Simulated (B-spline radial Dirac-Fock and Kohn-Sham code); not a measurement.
## Core and valence levels of As⁵⁺

System: arsenic as As⁵⁺, configuration [Ar] 3d10, inside a Watson sphere of charge -5 and radius 2 Å (a model of the Madelung potential; inside it an electron's potential energy is raised by 36.0 eV); nuclear rms radius 4.0968 fm (A = 75).

These are calculated numbers from a radial finite-basis atomic code; the model is Dirac-Fock (average of configuration) total-energy differences with a finite nucleus, the Breit interaction including its frequency dependence, and self-energy and vacuum-polarisation corrections. No correlation. Energies are counted from the vacuum level.

All terms are in eV, carry their sign (relaxation lowers the binding energy) and add up to the binding energy; ⟨r⟩ is the mean radius of the orbital in the initial state.

```tsv
subshell	−ε (Koopmans)	relaxation	Breit	QED	binding energy	⟨r⟩ (bohr)
K (1s)	11984.4	-46.91	-16.65	-8.08	11912.8	0.045
L1 (2s)	1604.5	-21.94	-1.24	-0.88	1580.4	0.202
L2 (2p1/2)	1430.9	-24.13	-2.16	0.10	1404.8	0.175
L3 (2p3/2)	1394.0	-23.72	-1.41	0.01	1368.9	0.178
M1 (3s)	255.9	-4.30	-0.14	-0.14	251.3	0.596
M2 (3p1/2)	196.0	-4.22	-0.25	0.01	191.6	0.607
M3 (3p3/2)	190.7	-4.06	-0.14	0.00	186.5	0.617
M4 (3d3/2)	87.74	-4.01	-0.03	0.01	83.71	0.654
M5 (3d5/2)	86.93	-3.94	0.01	0.01	83.01	0.658
```

For the deepest level, K (1s), the Breit terms make up -0.140 % of the binding energy, QED -0.068 % and orbital relaxation -0.394 %.

Spin-orbit splittings: 2p 35.89 eV, 3p 5.08 eV, 3d 0.70 eV.
